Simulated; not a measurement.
Method: CAM-B3LYP-D3(BJ)/def2-SVP // PBE-D3(BJ)/def2-SVP. All species are isolated molecules in the gas phase. One relaxed conformer stands for a flexible species; it need not be the lowest.

Reference species: Si29H35-OH (neutral, multiplicity 1).

```yaml
LUMO: -0.71 eV
HOMO: -8.11 eV
HOMO–LUMO gap: 7.40 eV
```

After one change: the LUMO goes up by 0.08 eV; the HOMO falls by 0.06 eV; the HOMO–LUMO gap rises by 0.14 eV.

**Question.** Which change was made? The new species is one of these.
A) Si29H34O (one Si=O double bond)
B) Si29H35-SH
C) Si29H35-NH2
D) Si29H35-CH3

**Answer.** D, Si29H35-CH3
